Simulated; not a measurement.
Values are calculated unless marked as measured or tabulated.
The ytterbium ion Yb2+, configuration [Xe] 4f14. Level of theory: Dirac Kohn-Sham, LDA (Slater exchange, Perdew-Wang correlation), spin-unpolarised, spherical densities, point nucleus (a radial shooting solver on a logarithmic mesh with Libxc functionals).

Normalised radial functions P(r) = r R(r) (large component), r in bohr:

| r | 4d3/2 | 5p3/2 | 4f5/2 |
|---|---|---|---|
| 0.0009503 | 0.0000 | 0.0007 | 0.0000 |
| 0.001441 | 0.0001 | 0.0016 | 0.0000 |
| 0.002201 | 0.0002 | 0.0035 | 0.0000 |
| 0.003337 | 0.0005 | 0.0074 | 0.0000 |
| 0.005099 | 0.0015 | 0.0158 | 0.0000 |
| 0.007729 | 0.0043 | 0.0322 | 0.0000 |
| 0.01181 | 0.0126 | 0.0629 | 0.0001 |
| 0.0179 | 0.0352 | 0.1123 | 0.0005 |
| 0.02714 | 0.0930 | 0.1760 | 0.0021 |
| 0.04147 | 0.2284 | 0.2198 | 0.0089 |
| 0.06287 | 0.4745 | 0.1615 | 0.0331 |
| 0.09607 | 0.7794 | -0.0658 | 0.1100 |
| 0.1456 | 0.8130 | -0.3007 | 0.2979 |
| 0.2225 | 0.1237 | -0.1454 | 0.6450 |
| 0.3373 | -1.0220 | 0.3582 | 1.0218 |
| 0.5113 | -1.4842 | 0.3509 | 1.1524 |
| 0.7814 | -0.9066 | -0.4180 | 0.9322 |
| 1.184 | -0.2614 | -0.9332 | 0.5758 |
| 1.81 | -0.0293 | -0.7056 | 0.2780 |
| 2.744 | -0.0010 | -0.2530 | 0.1047 |
| 4.192 | 0.0000 | -0.0347 | 0.0247 |

4d3/2: eigenvalue -197.60 eV, 1 radial node at r = 0.233 bohr, <r> = 0.554 bohr, 90 % of the charge inside 0.834 bohr. 5p3/2: eigenvalue -40.651 eV, 3 radial nodes at r = 0.0870, 0.252, 0.636 bohr, <r> = 1.48 bohr, 90 % of the charge inside 2.18 bohr. 4f5/2: eigenvalue -18.680 eV, 0 radial nodes, <r> = 0.769 bohr, 90 % of the charge inside 1.35 bohr.

Time and hardware: the run behind this needed 0.15 s of wall time on one thread (processor not recorded).
